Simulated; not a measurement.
The numbers below are computed, except where a source is named.
Pu XXXIX, configuration [Kr] 4d10 4f10 (the NIST ground configuration). Level of theory: non-relativistic Kohn-Sham, LB94 model potential, spin-polarised, spherical densities, point nucleus; open shells are filled with parallel spins first (spin-orbit coupling, left out, can overturn this in heavy ions); relativity is left out, which matters for an element this heavy (a radial shooting solver on a logarithmic mesh with Libxc functionals).

Unscreened Slater integrals over Kohn-Sham orbitals (cm^-1). They are taken over the spin-up orbitals.

| integral | value |
|---|---|
| F0(4f,4f) | 640950 |
| F2(4f,4f) | 339370 |
| F4(4f,4f) | 221380 |
| F6(4f,4f) | 161930 |
| F0(4f,4d) | 608480 |
| F2(4f,4d) | 302820 |
| F4(4f,4d) | 196140 |
| G1(4f,4d) | 312600 |
| G3(4f,4d) | 214380 |
| G5(4f,4d) | 157090 |
| F0(4f,4p) | 598520 |
| F2(4f,4p) | 298150 |
| G2(4f,4p) | 229240 |
| G4(4f,4p) | 169140 |
| F0(4d,4d) | 590000 |
| F2(4d,4d) | 302440 |
| F4(4d,4d) | 205370 |
| F0(4d,4p) | 581090 |
| F2(4d,4p) | 299270 |
| G1(4d,4p) | 366180 |
| G3(4d,4p) | 235760 |
| F0(4p,4p) | 574340 |
| F2(4p,4p) | 301720 |

Derived for the open shells (J is the average intra-shell exchange parameter used in DFT+U). 4f: F4/F2 = 0.652, F6/F2 = 0.477, J = (286 F2 + 195 F4 + 250 F6)/6435 = 28080 cm^-1.

The calculation behind this took 0.33 s on one thread (processor not recorded).
